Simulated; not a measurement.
Series GeMe2X2: PBE0-D4/def2-TZVP single points on relaxed structures, gas phase. Binding counts from free atoms in the multiplicity of their measured ground term, without zero-point energy. The structures are stationary points that may keep the symmetry of their start. Remarks come from the PBE and PBE0 runs and from stability tests at other levels; not every state was tested. HOMO above LUMO (over both spins in singlets and doublets, within one spin in higher multiplets; at PBE or PBE0), or a gap under 0.15 eV within one spin, warns that the state may not be the lowest or that an electron is smeared out.

```csv
species,atoms,state,geometry,HOMO (eV),LUMO (eV),gap (eV),vertical IE (eV),binding per atom (eV),point group (within 0.1 Å),remarks
GeF2Me2 (C2H6F2Ge),11,singlet,r2SCAN-D4/def2-SVP,-9.00,0.57,9.58,11.10,3.89,–,–
Ge(CCH)2Me2 (C6H8Ge),15,singlet,PBE0-D4/def2-SVP,-7.79,0.02,7.81,9.50,4.33,C2v,–
Ge(SMe)2Me2 (C4H12GeS2),19,singlet,r2SCAN-D4/def2-SVP,-6.56,0.33,6.89,8.28,3.77,–,gap within one spin near zero at PBE or PBE0 (+1 doublet)
Ge(OEt)2Me2 (C6H16GeO2),25,singlet,PBE-D4/def2-SVP,-7.38,0.66,8.05,9.06,4.01,–,gap within one spin near zero at PBE or PBE0 (+1 doublet)
```

(1) Estimate the rows for GeEt2Me2 (C6H16Ge) (singlet, r2SCAN-D4/def2-SVP geometry); GeMe2(NEt2)2 (C10H26GeN2) (singlet, PBE-D4/def2-SVP geometry).

(1) 
```
                  species  atoms    state            geometry  HOMO (eV)  LUMO (eV)  gap (eV)  vertical IE (eV)  binding per atom (eV)  point group (within 0.1 Å)                                                    remarks
       GeEt2Me2 (C6H16Ge)     23  singlet  r2SCAN-D4/def2-SVP      -7.46       0.83      8.29              9.21                   3.95                           –  gap within one spin near zero at PBE or PBE0 (+1 doublet)
GeMe2(NEt2)2 (C10H26GeN2)     39  singlet     PBE-D4/def2-SVP      -5.71       0.71      6.42              7.14                   4.02                           –  gap within one spin near zero at PBE or PBE0 (+1 doublet)
```

The gap (eV) runs from 6.42 (GeMe2(NEt2)2) to 9.58 (GeF2Me2). The vertical IE (eV) runs from 7.14 (GeMe2(NEt2)2) to 11.10 (GeF2Me2).

Time and hardware: 26 of the runs behind this (inputs of 11 to 39 atoms) took 2 to 32 s of wall time each (median 10 s), on 2 to 4 threads of AMD EPYC 7R13 or Intel Xeon at 2.7 GHz, plus one NVIDIA H100 GPU for 21 of the runs. Of these: PBE0-D4/def2-TZVP single point (20 runs, 11 to 39 atoms), 2 to 25 s each on 2 to 4 threads, plus one NVIDIA H100 GPU for 17 of the runs; PBE-D4/def2-SVP relaxation (2 runs, 25 to 39 atoms), 22 to 32 s each on one NVIDIA H100 GPU, with 2 threads. This isn't a like-for-like benchmark. The hosts and some GPUs were shared with other jobs. The program was a development build.
